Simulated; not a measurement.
Values are calculated unless marked as measured or tabulated.
Correlation energies from several functionals, in hartree. Species: Ru3+ [Kr] 4d5; Ra+ [Rn] 7s1. Code: a radial shooting solver on a logarithmic mesh with Libxc functionals. Model: non-relativistic Kohn-Sham, PBE, spin-polarised, spherical densities, point nucleus. Every spin shell is full or empty, so the densities are truly spherical. Functionals are evaluated on that one density, not self-consistently.

functional     Ru3+      Ra+
PW92        -3.9149  -9.1478
Chachiyo    -3.8576  -9.0514
PBE         -2.1351  -5.4054
LYP         -2.0491  -4.7324
PW91        -2.3158  -5.7973
AM05        -3.6403  -8.6323
OP (B88)    -1.9855  -4.6427
TPSS        -2.1363  -5.4012
SCAN        -2.1212  -5.4393
B95         -2.5956  -6.7369
Tao-Mo      -2.0545  -5.2874

Cost: of two timed runs behind this, the shorter took 0.27 s of wall time and the longer 0.46 s, on one thread (processor not recorded).
